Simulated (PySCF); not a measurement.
Spinor energies of Md⁸³⁺ (mendelevium, charge +83)

Start: [Ar]. Calculated with PySCF 2.14 in an uncontracted even-tempered set (17 s from 36 bohr⁻², ratio 2.4; 15 p from 46 bohr⁻², ratio 2.4; 4 d from 160 bohr⁻², ratio 2.6; 4 f from 240 bohr⁻², ratio 2.6): generalised Hartree-Fock with the X2C-1e Hamiltonian and a Gaussian nucleus; one run each with spin-orbit coupling (SO) switched off, then screened by Boettger's factors.

```csv
spinor shell,electrons,"ε, spin-free (eV)","ε, screened SO (eV)",weight of nominal j (screened SO),"rms radius, screened SO (bohr)"
1s1/2,2,-154343.7,-154207.8,1.000,0.0131
2s1/2,2,-36189.5,-36148.8,1.000,0.0529
2p1/2,2,-30561.2,-35264.7,1.000,0.0439
2p3/2,4,-30561.2,-29024.4,1.000,0.0543
3s1/2,2,-14190.4,-14178.4,1.000,0.130
3p1/2,2,-12570.3,-13818.7,1.000,0.122
```

(1) Where does 3p3/2 lie, and what is the 3p spin-orbit splitting (screened SO)?

```json
{"quantity": "E (hartree)", "spin-free": "-26564.38449", "screened SO": "-26722.25386"}
{"quantity": "M_J", "spin-free": "0", "screened SO": "0"}
{"quantity": "⟨J²⟩", "spin-free": "0.000", "screened SO": "0.000"}
{"quantity": "⟨L²⟩", "spin-free": "0.000", "screened SO": "0.249"}
{"quantity": "⟨S²⟩", "spin-free": "0.000", "screened SO": "0.249"}
```

Breit and QED terms are absent; they matter most for the inner s and p1/2 levels.

Densities and radii are taken from the X2C orbitals without a picture-change correction, which distorts them close to the nucleus.

Without spin-orbit coupling the j labels of p, d and f shells carry no meaning; the spin-free column gives the mean over the occupied spinors of each nl shell.

Results:

(1) At -12146.0 eV, 1672.7 eV above 3p1/2.
